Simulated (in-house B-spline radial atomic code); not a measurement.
Atomic self-consistent-field run: Ra. Level of theory: Dirac-Kohn-Sham PW91, spherical fractional occupations, Fermi nucleus of rms radius 5.7211 fm; calculated with a B-spline radial code for spherical atoms.

Command:
```bash
python run_scf.py task.json out
```
Settings (nuclear radius in fm, mass in u):
```
Z                88
configuration    [Rn] 7s2
hamiltonian      dirac
method           pw91,pw91
spin_polarised   False
nucleus          fermi
rms_radius       5.7211
atomic_mass      226.02541
speed_of_light   137.035999084
```

Output (hartree, bohr):
```
 radial grid: 76 intervals, B-splines of order 8, outer radius 50 bohr

 iter        energy (Eh)    residual
    1      -25039.576193    1.24e+00
    2      -25040.549097    1.38e-01
    3      -25040.845787    3.56e-02
    4      -25040.858390    1.54e-02
    5      -25040.859116    2.54e-03
    6      -25040.859282    1.01e-03
    7      -25040.859305    4.69e-05
    8      -25040.859305    1.39e-05
    9      -25040.859305    4.06e-06
   10      -25040.859305    1.15e-06
   11      -25040.859305    3.26e-08

 total energy                    -25040.85931
 kinetic                           29962.3503
 electron-nucleus                 -64010.7238
 Hartree                            9451.1989
 exchange-correlation               -443.6847

 first-order corrections (not in the total)
   Gaunt                            35.7823
   retardation                      -3.7874
   frequency dependence             -0.7956
   self-energy                      28.0754
   Uehling                          -6.5555
   Wichmann-Kroll                    0.3308
   recoil                            0.0352

 orbital      occ     eigenvalue          <r>       <r^2>       <1/r>       <r^4>     <1/r^3>       r_max    small
 1s1/2      2.000     -3818.5339    0.0145682  0.00029646     113.401 2.47754e-07           -    0.008785  1.15e-01
 2s1/2      2.000      -701.1043    0.0604632   0.0043989      28.416 3.43655e-05           -      0.0519  2.68e-02
 2p1/2      2.000      -675.6023    0.0492061  0.00305536      28.389 1.98722e-05           -     0.03743  2.70e-02
 2p3/2      4.000      -562.5728    0.0588941  0.00422623     21.6483 3.50819e-05       30090     0.04585  2.32e-02
 3s1/2      2.000      -173.8771     0.157234   0.0284422     10.3835  0.00122728           -      0.1462  9.14e-03
 3p1/2      2.000      -162.1791     0.148017   0.0256487     10.2983  0.00104818           -      0.1356  9.10e-03
 3p3/2      4.000      -136.4519     0.165535   0.0318459     8.52364   0.0015881        7332      0.1525  8.00e-03
 3d3/2      4.000      -117.4191     0.143133    0.024043      8.4262  0.00101856     1296.18      0.1177  7.89e-03
 3d5/2      6.000      -112.0831     0.148366   0.0257044     8.05219  0.00114969     1022.32      0.1222  7.60e-03
 4s1/2      2.000       -42.6416     0.343776     0.13355      4.4387   0.0256282           -      0.3265  3.25e-03
 4p1/2      2.000       -37.4235     0.342939     0.13397     4.33117   0.0264106           -      0.3229  3.16e-03
 4p3/2      4.000       -30.8734     0.378571    0.162831     3.71927   0.0388258     1879.16      0.3561  2.73e-03
 4d3/2      4.000       -22.4207     0.377865     0.16469     3.53336   0.0421693      308.31       0.345  2.52e-03
 4d5/2      6.000       -21.2039     0.388834    0.174157     3.40219   0.0470558     236.999      0.3547  2.42e-03
 5s1/2      2.000        -8.8606     0.732517    0.600156     1.92677    0.508636           -      0.6899  9.83e-04
 5p1/2      2.000        -6.9167     0.768032     0.66287     1.81334    0.633202           -      0.7141  8.93e-04
 5p3/2      4.000        -5.4791     0.849377    0.810452     1.58939    0.948768     409.828      0.7867  7.53e-04
 4f5/2      6.000       -10.1397     0.385013    0.174864     3.11204   0.0561737     56.3171      0.3059  2.07e-03
 4f7/2      8.000        -9.8372     0.390645    0.179887     3.06259   0.0593581     52.9824      0.3102  2.03e-03
 5d3/2      4.000        -2.6512     0.979188     1.09261     1.35174     1.84739     52.6892      0.8678  5.67e-04
 5d5/2      6.000        -2.4472      1.01028     1.16342     1.30356     2.10031     39.8738      0.8931  5.36e-04
 6s1/2      2.000        -1.2771      1.67819     3.15157     0.78439     14.4484           -       1.521  2.17e-04
 6p1/2      2.000        -0.7634      1.91594     4.14083    0.680049     26.0399           -       1.688  1.65e-04
 6p3/2      4.000        -0.5563      2.17667     5.35874    0.589342     44.3168     56.6238       1.897  1.28e-04
 7s1/2      2.000        -0.1218      4.73659     25.3771     0.26395     1000.81           -       4.085  2.57e-05
```

Cost of the run: 4.2 s on 1 thread of Intel(R) Xeon(R) Platinum 8259CL CPU @ 2.50GHz, with other jobs on the host.

For the Dirac Hamiltonian the kinetic term is c α·p + (β - 1)c².
